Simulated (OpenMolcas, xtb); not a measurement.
**C3H7B (SMILES C=CBC): the energy, rung by rung**

The species is C3H7B (11 atoms), meant as a singlet with charge 0. SMILES: `C=CBC`. The coordinates come from a PBE0-D4/def2-TZVP relaxation. This is one conformer, not always the lowest.

```xyz
11

C    -1.8112    0.3968    0.9701
C    -0.9428   -0.1247    0.0976
B     0.5568    0.2396    0.1486
C     1.5870   -0.3689   -0.8530
H    -2.8717    0.1584    0.9648
H    -1.4758    1.0927    1.7343
H    -1.3311   -0.8188   -0.6485
H     0.8945    1.0176    1.0018
H     1.2799   -0.1443   -1.8829
H     2.6181   -0.0407   -0.7222
H     1.5617   -1.4648   -0.7902
```

Each level gives the energy change with the C4–H9 bond stretched from 1.098 to 1.263 Å (eV). The values are calculated.

| level | kind | program | value (eV) | less CCSD(T)/6-31G* | CPU time (all runs) |
| --- | --- | --- | --- | --- | --- |
| GFN0-xTB | semi-empirical | xtb | 0.34 | +0.04 | – |
| HF/6-31G* (spherical functions) (unrestricted) | Hartree–Fock | OpenMolcas | 0.38 | +0.08 | 7.2 s |
| SVWN5/6-31G* (spherical functions) (restricted) | LDA | OpenMolcas | 0.27 | -0.03 | 26 s |
| revPBE/6-31G* (spherical functions) (restricted) | GGA | OpenMolcas | 0.26 | -0.04 | 40 s |
| r2SCAN/6-31G* (spherical functions) (restricted) | meta-GGA | OpenMolcas | 0.30 | 0.00 | 52 s |
| B3LYP/6-31G* (spherical functions) (restricted) | global hybrid | OpenMolcas | 0.31 | +0.01 | 40 s |
| M06-2X/6-31G* (spherical functions) (restricted) | hybrid meta-GGA | OpenMolcas | 0.33 | +0.03 | 48 s |
| B2PLYP/6-31G* (spherical functions) (restricted) | double hybrid | OpenMolcas | 0.32 | +0.02 | 27 s |
| MP2/6-31G* (spherical functions) (restricted) | perturbation theory | OpenMolcas | 0.34 | +0.04 | 5.3 s |
| CCSD(T)/6-31G* (spherical functions) (restricted) | coupled cluster or CI | OpenMolcas | 0.30 | 0.00 | 32 s |

CCSD(T)/6-31G* (spherical functions) (restricted) is the highest level here, not the true value. The first shape isn't each level's own minimum. The values span 0.26 to 0.38 eV. Times are those of the runs behind each value, whatever else they computed, on shared processors of several kinds: orders of magnitude only.
